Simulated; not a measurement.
# One elementary step

Start structure (CH6F2Si2, singlet), relaxed at PBE0-D4/def2-TZVP:

```
atom    x (Å)    y (Å)    z (Å)
 Si1  -0.0908  -0.5445  -0.5525
 Si2   1.2753   1.3420  -0.2838
  C3  -1.2661  -0.9056   0.8255
  H4  -1.9568  -0.0721   0.9733
  F5  -0.9261  -0.3749  -1.9041
  F6   0.8467  -1.8198  -0.7704
  H7   0.4245   2.5544  -0.1458
  H8   2.0914   1.1905   0.9507
  H9   2.1779   1.5051  -1.4527
 H10  -1.8502  -1.8016   0.5993
 H11  -0.7258  -1.0733   1.7603
```

The step: CH₆F₂Si₂ ([CH3][Si]([F])([F])[SiH3]) → CH₄F₂Si₂ ([F][Si]1([F])[CH2][SiH2]1) + H₂; bonds formed: Si2–C3, H4–H7; bonds broken: Si2–H7, C3–H4. Computed with an electronic-structure code (basis: def2-TZVPP and def2-QZVPP); correlated methods freeze the cores. Extrapolation: Hartree–Fock as exp(−7.88 √X), correlation as X^−2.97. Energies below are by CCSD(T) at an estimated basis limit (MP2 extrapolated from triple and quadruple zeta, plus CCSD(T) − MP2 in triple zeta).

Question: What are the electronic barrier and the energy of the step, from the start structure to the end structure? (To be estimated.)

Answer: By the calculation: Barrier 100.88 kcal/mol; step energy 52.43 kcal/mol (uphill); reverse barrier, their difference, 48.45 kcal/mol. Barrier and step energy count from the start structure, the reverse barrier from the end structure.

The saddle point: One imaginary mode of 883i cm⁻¹.
| pair | start (Å) | saddle (Å) | end (Å) |
| --- | --- | --- | --- |
| Si2–C3 | 3.57 | 2.60 | 1.95 |
| H4–H7 | 3.72 | 0.85 | 0.75 |
| Si2–H7 | 1.49 | 1.84 | 3.62 |
| C3–H4 | 1.09 | 2.06 | 3.08 |

Zero-point energy (harmonic, PBE0-D4): ZPE is 42.53 kcal/mol at the start and 38.82 kcal/mol at the saddle, so the barrier goes from 100.88 to 97.18 kcal/mol.

First-order rate constant out of the start structure at 298 K by transition-state theory, with harmonic vibrational free energies alone and no tunnelling: ΔA‡ = 97.73 kcal/mol, so k = (kB T/h) exp(−ΔA‡/kB T) ≈ 10^-59 s⁻¹ (an order of magnitude at best: rotation, the number of equivalent paths and anharmonicity are left out).

No T1 diagnostic of these runs exceeds 0.015.

Labels in which every atom is bracketed show which atoms are joined, not bond orders.

For scale, one of the runs: CCSD(T)/def2-TZVPP, 261 basis functions, launched by `dft run in.yaml --threads 8 --pin off --events-out ev --progress --plain --max-ram 19148MiB`. Hardware: 8 CPU threads of an AMD EPYC 9R45, shared host. Wall time 27 s; peak host memory 6.2 GiB.
